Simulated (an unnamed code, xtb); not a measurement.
One start relaxed at several levels (xtb for GFN2-xTB, else the unnamed code in def2-TZVP; the unnamed code runs unrestricted): Cl3Si (intended: SMILES Cl[Si](Cl)Cl), all coordinates scaled by 0.88.

```xyz
4

Cl     0.2367     1.0480    -1.2852
Si     0.1403     0.2961     0.3237
Cl     1.1672    -1.1575     0.3158
Cl    -1.5443    -0.1866     0.6458
```
Charge 0, spin multiplicity 2.

Bonds are judged by distance (1.2 times the sum of covalent radii, 1.32 for bridging hydrogen, 1.5 where pieces are held stiffly; atoms across a flat four-ring of two O, N, S or halogen bridges, and doubly bridged s-block atoms, are not joined).

The multiplicity alone is fixed; the levels may sit in different spatial states.

```
level     first stationary point  lowering from it (kcal/mol)  final structure  point group  Cl–Si bonds (Å)  lowest mode (cm⁻¹)  rough cost (core-s, shared machine)
--------  ----------------------  ---------------------------  ---------------  -----------  ---------------  ------------------  -----------------------------------
GFN2-xTB                 minimum                          0.0       same bonds          C3v            2.025                 129                                    -
PBE                      minimum                          0.0       same bonds          C3v            2.064                 154                                   80
PBE0                     minimum                          0.0       same bonds          C3v                …                   …                                  200
```

**Question.** Estimate the withheld PBE0 entries.

**Answer.** 
- PBE0, Cl–Si bonds (Å): 2.043
- PBE0, lowest mode (cm⁻¹): 162

GFN2-xTB: This xTB method has no spin polarisation; the multiplicity only sets the occupations.
PBE, PBE0: At the end point <S²> = 0.75.
